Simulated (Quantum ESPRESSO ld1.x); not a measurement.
The numbers below are computed, except where a source is named.
The protactinium ion Pa5+, 86 electrons, occupied as [Rn]. Code: ld1.x of Quantum ESPRESSO 7.5. Model: scalar-relativistic Kohn-Sham, LDA (Slater exchange, VWN5 correlation), spin-polarised, spherical densities, point nucleus.

Normalised radial functions P(r) = r R(r), r in bohr:

r,6s,5f,7s
0.0007474,0.0557,0.0000,0.0290
0.001021,0.0682,0.0000,0.0355
0.001384,0.0820,0.0000,0.0427
0.001891,0.0975,0.0000,0.0508
0.002562,0.1127,0.0000,0.0587
0.003473,0.1260,0.0000,0.0656
0.004744,0.1340,0.0000,0.0698
0.006429,0.1311,0.0000,0.0682
0.008784,0.1099,0.0001,0.0572
0.0119,0.0646,0.0002,0.0336
0.01626,-0.0101,0.0007,-0.0053
0.02204,-0.1012,0.0019,-0.0527
0.02987,-0.1808,0.0054,-0.0941
0.04081,-0.1959,0.0145,-0.1019
0.05531,-0.0941,0.0359,-0.0488
0.07556,0.1153,0.0830,0.0603
0.1024,0.2771,0.1676,0.1442
0.1388,0.1874,0.2923,0.0965
0.1896,-0.1748,0.4230,-0.0926
0.257,-0.3963,0.4588,-0.2048
0.351,-0.0717,0.2908,-0.0292
0.4758,0.4786,-0.0902,0.2529
0.6448,0.4622,-0.5536,0.2109
0.8809,-0.2986,-0.8840,-0.2115
1.194,-0.9514,-0.9194,-0.4364
1.631,-0.8975,-0.7010,-0.0533
2.21,-0.4391,-0.3948,0.5543
3.02,-0.1059,-0.1460,0.7157
4.092,-0.0116,-0.0321,0.3900
5.546,-0.0004,-0.0034,0.0961
7.577,0.0000,-0.0001,0.0086

6s: eigenvalue -96.266 eV, 5 radial nodes at r = 0.0157, 0.0643, 0.165, 0.365, 0.793 bohr, <r> = 1.45 bohr, 90 % of the charge inside 2.04 bohr. 5f (empty): eigenvalue -53.330 eV, 1 radial node at r = 0.447 bohr, <r> = 1.31 bohr, 90 % of the charge inside 2.02 bohr. 7s (empty): eigenvalue -39.107 eV, 6 radial nodes at r = 0.0157, 0.0643, 0.165, 0.362, 0.764, 1.67 bohr, <r> = 2.88 bohr, 90 % of the charge inside 3.99 bohr.

The calculation behind this took 0.94 s of wall time on one thread (processor not recorded).
